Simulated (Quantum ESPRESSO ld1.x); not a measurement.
Results of a calculation; reference values are marked as such.
Question: All-electron atom: Rn3+ in [Hg] 6p3. Code: ld1.x of Quantum ESPRESSO 7.5. Model: Dirac Kohn-Sham, BLYP, spin-unpolarised, spherical densities, point nucleus; open shells fill j = l - 1/2 first. Some entries of the table are withheld. Estimate them.

orbital  occ.  eigenvalue (hartree)  <1/r> (bohr^-1)  <r^2> (bohr^2)
1s1/2       2            -3619.6192            109.5       0.0003148
2s1/2       2             -659.3728            27.30             (1)
2p1/2       2             -634.2960            27.21        0.003277
2p3/2       4             -533.1448            21.08        0.004452
3s1/2       2             -162.5135            9.983         0.03036
3p1/2       2             -151.1738            9.884         0.02747
3p3/2       4             -128.2954            8.273         0.03371
3d3/2       4             -109.9530            8.176         0.02553
3d5/2       6             -105.1653            7.830         0.02721
4s1/2       2                   (2)            4.258          0.1435
4p1/2       2              -34.5856            4.146             (3)
4p3/2       4              -28.8335            3.589             (4)
4d3/2       4              -20.7769            3.400          0.1777
4d5/2       6              -19.7059            3.279          0.1876
4f5/2       6               -9.1882            2.975          0.1937
4f7/2       8               -8.9293            2.929          0.1992
5s1/2       2               -8.4926            1.824          0.6618
5p1/2       2               -6.6847            1.707          0.7395
5p3/2       4               -5.4787            1.503          0.9005
5d3/2       4               -2.8912            1.253           1.266
5d5/2       6               -2.7273            1.209           1.349
6s1/2       2               -1.8410           0.7328           3.549
6p1/2       2               -1.3780           0.6383           4.590
6p3/2       1               -1.2032           0.5680           5.629

Answer: 
(1) 2s1/2 <r^2> (bohr^2): 0.004692
(2) 4s1/2 eigenvalue (hartree): -39.5764
(3) 4p1/2 <r^2> (bohr^2): 0.1446
(4) 4p3/2 <r^2> (bohr^2): 0.1742

The calculation behind this took 2.1 s of wall time on one thread (processor not recorded).
